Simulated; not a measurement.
Isolated molecules relaxed with PBE0-D4/def2-TZVP; ΔE leaves out vibrations. CBS: MP2 limit from def2 TZ/QZ plus the TZ coupled-cluster correction, frozen cores. This one scheme is used for every species. Functionals use def2-TZVPP. HSE06 is defined as in plane-wave codes. Scalar relativity is left out up to krypton. Each species was taken in one conformer, which may not be the lowest.

Reaction (formal exchange of groups at a Zn–H bond): `N[CH2][ZnH]` + `N=C(O)[SiH3]` → `N[CH2][Zn][SiH3]` + `N=CO`

```json
{"level": "HSE06-D4", "ΔE (kJ/mol)": "-39.8"}
{"level": "SCS-MP2/def2-QZVPP", "ΔE (kJ/mol)": "-24.0"}
```

Task: What does CCSD(T)/CBS give? (An estimate is asked.)

Result: Computed: -30.6 kJ/mol. The listed levels differ from it by -9.2, 6.6 kJ/mol.

Largest T1 diagnostic among the species: 0.014.

Leaving LDA and LC-ωPBE aside and taking each functional with its dispersion term where it has one, the values, not all of them listed here, spread over 15.9 kJ/mol, from PBE-D4 to CAM-B3LYP-D4. LDA lies +7.2 kJ/mol from PBE without D4. From BLYP to BHLYP (50 % exact exchange), in def2-TZVPP and without D4, ΔE moves by +8.2 kJ/mol. At CCSD(T), def2-SVP lies −7.3 kJ/mol from the extrapolated value and def2-TZVPP +2.5 kJ/mol.

Wall times of runs on species here (6 to 9 atoms): CCSD(T)/def2-SVP single point (2 runs), 0.55 to 1.9 s each; CCSD(T)/def2-QZVPP single point, 9.2 min. They ran on 2 threads of Arm Neoverse V2 or Intel Xeon 6975P-C. The hosts were shared with other jobs. The program was a development build.
